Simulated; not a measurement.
**Ligand exchange: Si(CH3)3F + NaNH2 → Si(CH3)3(NH2) + NaF**

Species: Si(CH3)3F, singlet; NaNH2 `[NH2][Na]`, singlet; Si(CH3)3(NH2), singlet; NaF, singlet. The partners trade F for NH2: Si–F and Na–NH2 bonds give way to Si–NH2 and Na–F.

Shapes, held fixed at every level: PBE0-D4/def2-TZVP. Flexible molecules stand in one conformer, not always the lowest. Programs: an electronic-structure code. The zero-point and thermal change to 298 K, harmonic and unscaled (PBE0-D4/def2-TZVP), is +4.9 kJ/mol.

```csv
level,kind,ΔH(298 K) (kJ/mol),less CCSD(T)/def2-TZVPP,core time (sum over the molecules)
HF/def2-SVP,Hartree–Fock,-52.1,-12.0,–
r2SCAN-D4/def2-TZVPP,meta-GGA,-42.3,-2.2,48 s
BHLYP-D4/def2-TZVPP,global hybrid,-45.3,-5.2,34 s
PBE0-D4/def2-TZVPP,global hybrid,-47.2,-7.1,33 s
r2SCAN0-D4/def2-TZVPP,global hybrid,-44.9,-4.8,54 s
wB97X-V/def2-TZVPP,range-separated hybrid,-47.0,-6.9,82 s
CCSD(T)/def2-TZVPP,coupled cluster or CI,-40.1,0.0,45 min
```

The highest level, CCSD(T)/def2-TZVPP, gives ΔH(298 K) = -40.1 kJ/mol; the levels span -52.1 to -40.1. The column of differences is taken from that level and isn't an error. No measured value is set beside it here. Outer-core shells of Na are correlated, in sets that cover them unevenly. Core time is wall time times threads, on shared x86 and Arm servers, and rough.

Timing: 32 timed runs behind this (inputs of 2 to 16 atoms) took 0.15 s to 4.2 min of wall time each (median 2.9 s), on 2 to 8 threads of AMD EPYC 7B13 or Arm Neoverse V2 (where recorded). Some hosts were shared with other jobs. The program was a development build.
